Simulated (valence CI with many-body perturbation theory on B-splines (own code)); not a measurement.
**Level structure of At LXX**

Method: valence CI with perturbative core correlation (CI+MBPT): six valence electrons over a frozen Dirac-Fock core [Ne], a basis of 9 s, 9 p, 8 d, 6 f, 3 g, 1 h functions for each j, with the one-electron correlation potential Σ1 (screened to all orders), the two-electron term Σ2, the three-electron term Σ3, Breit, model QED; selected single and double excitations, second order for the rest, scaled by the run's own slope (own B-spline code, finite nucleus).

No measured spectrum was set against this ion. As an estimate, large intervals hold to a few tenths of a per cent, small ones and those within an open d or f shell to about a per cent. Among the levels kept, up to 1100 cm⁻¹ of a level comes from second order outside the variational space, and about a tenth of that is noise between levels of different J, which matters for small intervals.

Levels 1 to 43 of 43, with energies above the lowest level, (3s^2 3p1/2^2 3p3/2^2) J=2. "Leading %" is the weight of the configuration and term that name the level; weights of strongly mixed levels are sums over their largest components and can fall short, and the name can then belong to a minority configuration. In the jj column 3d3/2^4 stands for four electrons in 3d with j = 3/2. Lifetimes count E1, E2, E3, M1 and M2 decay at the calculated energies, and are blank where another channel may lead or the interval is too uncertain; long ones can be off by a factor of two.

```
No.  Configuration  Term  J  E (eV)  Leading %  Lifetime     Second component      g                        Leading jj
  1        3s2 3p4    3P  2     0.0         68                32 % 3s2 3p4 1D  1.322      3s^2 3p1/2^2 3p3/2^2 (100 %)
  2        3s2 3p4    1S  0    23.8         65   53.1 ms      35 % 3s2 3p4 3P              3s^2 3p1/2^2 3p3/2^2 (99 %)
  3     3s2 3p3 3d   3D°  2   281.2         32   73.6 ps  19 % 3s2 3p3 3d 3F°  1.040   3s^2 3p1/2^2 3p3/2 3d3/2 (99 %)
  4     3s2 3p3 3d   3D°  1   291.9         35   32.6 ps  27 % 3s2 3p3 3d 3P°  1.081   3s^2 3p1/2^2 3p3/2 3d3/2 (99 %)
  5     3s2 3p3 3d   3F°  3   292.0         27    247 ps  22 % 3s2 3p3 3d 3G°  1.068   3s^2 3p1/2^2 3p3/2 3d3/2 (99 %)
  6     3s2 3p3 3d   3P°  0   292.1         64    304 ms  25 % 3s2 3p3 3d 5D°         3s^2 3p1/2^2 3p3/2 3d3/2 (100 %)
  7     3s2 3p3 3d   3F°  4   438.5         51   53.7 ns  24 % 3s2 3p3 3d 5D°  1.240  3s^2 3p1/2^2 3p3/2 3d5/2 (100 %)
  8     3s2 3p3 3d   3D°  2   448.1         34   2.93 ps  22 % 3s2 3p3 3d 3P°  1.217   3s^2 3p1/2^2 3p3/2 3d5/2 (99 %)
  9     3s2 3p3 3d   3D°  3   469.4         45    962 fs  16 % 3s2 3p3 3d 1F°  1.206   3s^2 3p1/2^2 3p3/2 3d5/2 (98 %)
 10     3s2 3p3 3d   3D°  1   483.5         33   1.51 ps  29 % 3s2 3p3 3d 3P°  1.058   3s^2 3p1/2^2 3p3/2 3d5/2 (99 %)
 11    3s2 3p2 3d2    3F  2   574.6         41   23.7 ps  22 % 3s2 3p2 3d2 5G  0.759       3s^2 3p1/2^2 3d3/2^2 (99 %)
 12    3s2 3p2 3d2    3P  0   604.7         59   16.9 ps  26 % 3s2 3p2 3d2 5D              3s^2 3p1/2^2 3d3/2^2 (99 %)
 13        3s2 3p4    3P  1   685.5         99    259 ps                       1.485         3s^2 3p1/2 3p3/2^3 (99 %)
 14        3s2 3p4    1D  2   696.4         67    264 ps      32 % 3s2 3p4 3P  1.141         3s^2 3p1/2 3p3/2^3 (99 %)
 15    3s2 3p2 3d2    3F  3   738.1         33   1.81 ps  21 % 3s2 3p2 3d2 5G  1.067   3s^2 3p1/2^2 3d3/2 3d5/2 (99 %)
 16    3s2 3p2 3d2    3P  2   751.2         23   1.62 ps   9 % 3s2 3p2 3d2 5P  1.160   3s^2 3p1/2^2 3d3/2 3d5/2 (99 %)
 17    3s2 3p2 3d2    1G  4   756.5         26   1.53 ps  21 % 3s2 3p2 3d2 3H  1.046   3s^2 3p1/2^2 3d3/2 3d5/2 (99 %)
 18    3s2 3p2 3d2    3P  1   757.7         38   1.53 ps  31 % 3s2 3p2 3d2 5D  1.496   3s^2 3p1/2^2 3d3/2 3d5/2 (99 %)
 19    3s2 3p2 3d2    3F  4   911.9         32    932 fs  13 % 3s2 3p2 3d2 5D  1.174       3s^2 3p1/2^2 3d5/2^2 (98 %)
 20         3s 3p5   3P°  2   915.7         85    375 fs   7 % 3s2 3p3 3d 3P°  1.459         3s 3p1/2^2 3p3/2^3 (85 %)
 21    3s2 3p2 3d2    3P  2   923.4         22    812 fs  16 % 3s2 3p2 3d2 3F  1.196       3s^2 3p1/2^2 3d5/2^2 (99 %)
 22         3s 3p5   1P°  1   937.4         32    424 fs      19 % 3s 3p5 3P°  1.183         3s 3p1/2^2 3p3/2^3 (50 %)
 23    3s2 3p2 3d2    3P  0   954.6         62    732 fs  21 % 3s2 3p2 3d2 1S              3s^2 3p1/2^2 3d5/2^2 (98 %)
 24     3s2 3p3 3d   3F°  2   954.6         44   80.0 ps  30 % 3s2 3p3 3d 5D°  1.025   3s^2 3p1/2 3p3/2^2 3d3/2 (98 %)
 25     3s2 3p3 3d   5D°  0   956.6         54   38.7 ps  23 % 3s2 3p3 3d 3P°          3s^2 3p1/2 3p3/2^2 3d3/2 (99 %)
 26     3s2 3p3 3d   3D°  1   959.7         37    687 fs  28 % 3s2 3p3 3d 5D°  1.009   3s^2 3p1/2 3p3/2^2 3d3/2 (81 %)
 27     3s2 3p3 3d   3G°  3   964.0         36   6.47 ps  26 % 3s2 3p3 3d 3F°  1.056   3s^2 3p1/2 3p3/2^2 3d3/2 (99 %)
 28     3s2 3p3 3d   3G°  4   972.5         50   1.61 ns  38 % 3s2 3p3 3d 1G°  1.035  3s^2 3p1/2 3p3/2^2 3d3/2 (100 %)
 29     3s2 3p3 3d   3F°  2   989.6         67   1.47 ps  18 % 3s2 3p3 3d 1D°  0.794   3s^2 3p1/2 3p3/2^2 3d3/2 (98 %)
 30     3s2 3p3 3d   3D°  3  1006.0         36    117 fs  26 % 3s2 3p3 3d 1F°  1.156   3s^2 3p1/2 3p3/2^2 3d3/2 (98 %)
 31     3s2 3p3 3d   3D°  2  1016.2         30   76.8 fs  25 % 3s2 3p3 3d 3P°  1.239   3s^2 3p1/2 3p3/2^2 3d3/2 (89 %)
 32     3s2 3p3 3d   3S°  1  1024.2         31   72.9 fs  30 % 3s2 3p3 3d 3P°  1.409   3s^2 3p1/2 3p3/2^2 3d3/2 (87 %)
 33     3s2 3p3 3d   3D°  1  1039.1         35   55.8 fs  26 % 3s2 3p3 3d 1P°  0.944   3s^2 3p1/2 3p3/2^2 3d3/2 (81 %)
 34     3s2 3p3 3d   5D°  4  1107.1         53    356 ps  22 % 3s2 3p3 3d 3G°  1.292  3s^2 3p1/2 3p3/2^2 3d5/2 (100 %)
 35     3s2 3p3 3d   3D°  3  1107.2         53   84.1 ps  27 % 3s2 3p3 3d 5D°  1.307   3s^2 3p1/2 3p3/2^2 3d5/2 (99 %)
 36     3s2 3p3 3d   3F°  4  1121.9         72    678 ps  26 % 3s2 3p3 3d 1G°  1.169   3s^2 3p1/2 3p3/2^2 3d5/2 (99 %)
 37     3s2 3p3 3d   3G°  5  1125.3        100    770 ps                       1.182  3s^2 3p1/2 3p3/2^2 3d5/2 (100 %)
 38     3s2 3p3 3d   3D°  1  1127.3         48   3.96 ps  26 % 3s2 3p3 3d 1P°  0.864   3s^2 3p1/2 3p3/2^2 3d5/2 (98 %)
 39     3s2 3p3 3d   1S°  0  1129.9         55   4.52 ps  44 % 3s2 3p3 3d 3P°          3s^2 3p1/2 3p3/2^2 3d5/2 (99 %)
 40     3s2 3p3 3d   3D°  2  1148.0         45   22.0 ps  38 % 3s2 3p3 3d 3P°  1.273   3s^2 3p1/2 3p3/2^2 3d5/2 (99 %)
 41     3s2 3p3 3d   1F°  3  1155.9         36    256 ps  33 % 3s2 3p3 3d 3F°  1.106   3s^2 3p1/2 3p3/2^2 3d5/2 (99 %)
 42     3s2 3p3 3d   3D°  2  1159.8         47    950 fs  16 % 3s2 3p3 3d 1D°  1.119   3s^2 3p1/2 3p3/2^2 3d5/2 (98 %)
 43     3s2 3p3 3d   3S°  1  1162.8         39    697 fs  30 % 3s2 3p3 3d 1P°  1.331   3s^2 3p1/2 3p3/2^2 3d5/2 (97 %)
```

The ionisation energy to 3s2 3p3 2P°_3/2 of the next ion comes out as 8334 eV (NIST: 8330 ± 50 eV (theoretical)). All 43 levels together are meant to be complete up to 1166.8 eV.

Cost: the run behind this took 9.4 min of wall time on one thread of Intel Xeon at 2.3 GHz. The host was shared with other jobs, which can slow a run.
